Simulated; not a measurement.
Values are calculated unless marked as measured or tabulated.
Species: Pa4+. Configuration: [Rn] 7s1 (not the ground configuration).

Code: a radial shooting solver on a logarithmic mesh with Libxc functionals. Model: Dirac Kohn-Sham, exchange-only LDA, spin-unpolarised, spherical densities, point nucleus.

Energy parts (hartree):
total: -27275.9234
kinetic: 33277.2705
electron-nucleus: -70162.1941
Hartree: 10053.0418
exchange: -444.0416

Orbitals (lengths in bohr, moments of r in powers of bohr; <r^-3> diverges for s and p1/2; r(max) is where P^2 peaks):
| orbital | occ. | eigenvalue (hartree) | <r^-3> | <r^4> | <r^2> | r(max) |
|---|---|---|---|---|---|---|
| 1s1/2 | 2 | -4143.557 | - | 2.075e-07 | 0.0002698 | 0.008278 |
| 2s1/2 | 2 | -771.9537 | - | 0.00002833 | 0.003984 | 0.04936 |
| 2p1/2 | 2 | -744.1843 | - | 0.00001627 | 0.002753 | 0.03532 |
| 2p3/2 | 4 | -611.0195 | 33930 | 0.00003019 | 0.003920 | 0.04414 |
| 3s1/2 | 2 | -195.3030 | - | 0.001010 | 0.02578 | 0.1393 |
| 3p1/2 | 2 | -182.6940 | - | 0.0008584 | 0.02319 | 0.1290 |
| 3p3/2 | 4 | -152.1066 | 8371 | 0.001347 | 0.02934 | 0.1466 |
| 3d3/2 | 4 | -132.0514 | 1489 | 0.0008555 | 0.02204 | 0.1127 |
| 3d5/2 | 6 | -125.8091 | 1153 | 0.0009739 | 0.02368 | 0.1174 |
| 4s1/2 | 2 | -50.55501 | - | 0.02067 | 0.1200 | 0.3102 |
| 4p1/2 | 2 | -44.90279 | - | 0.02111 | 0.1199 | 0.3062 |
| 4p3/2 | 4 | -36.96258 | 2193 | 0.03194 | 0.1479 | 0.3406 |
| 4d3/2 | 4 | -27.93403 | 365.0 | 0.03379 | 0.1478 | 0.3285 |
| 4d5/2 | 6 | -26.46995 | 275.1 | 0.03791 | 0.1568 | 0.3384 |
| 4f5/2 | 6 | -14.60606 | 67.29 | 0.04146 | 0.1518 | 0.2883 |
| 4f7/2 | 8 | -14.22848 | 63.06 | 0.04386 | 0.1563 | 0.2927 |
| 5s1/2 | 2 | -12.39534 | - | 0.3783 | 0.5192 | 0.6466 |
| 5p1/2 | 2 | -10.21635 | - | 0.4572 | 0.5658 | 0.6662 |
| 5p3/2 | 4 | -8.34705 | 515.1 | 0.6952 | 0.6977 | 0.7382 |
| 5d3/2 | 4 | -5.15386 | 70.65 | 1.182 | 0.8871 | 0.8006 |
| 5d5/2 | 6 | -4.87511 | 52.63 | 1.335 | 0.9427 | 0.8244 |
| 6s1/2 | 2 | -3.12175 | - | 7.892 | 2.372 | 1.361 |
| 6p1/2 | 2 | -2.45554 | - | 11.75 | 2.869 | 1.474 |
| 6p3/2 | 4 | -2.09632 | 98.06 | 18.10 | 3.566 | 1.644 |
| 6d3/2 | 0 | -1.26968 | 10.07 | 50.82 | 5.885 | 2.049 |
| 6d5/2 | 0 | -1.23006 | 7.525 | 56.69 | 6.225 | 2.111 |
| 7s1/2 | 1 | -1.14236 | - | 141.9 | 10.21 | 2.892 |
| 7p1/2 | 0 | -0.94447 | - | 223.1 | 12.78 | 3.237 |
| 7p3/2 | 0 | -0.85787 | 24.65 | 310.1 | 15.11 | 3.551 |

The highest occupied level is 7s1/2 at -31.085 eV. The configuration is held as typed, so some empty levels lie below it. Summed over all electrons, <r^2> = 54.36 bohr^2, which gives a Langevin (diamagnetic) susceptibility term of -43.1 x 10^-6 cm^3/mol. The density falls to 0.001 e/bohr^3 at r = 4.10 bohr.

Timing: the run behind this took 0.26 s (wall time) on one thread (processor not recorded).
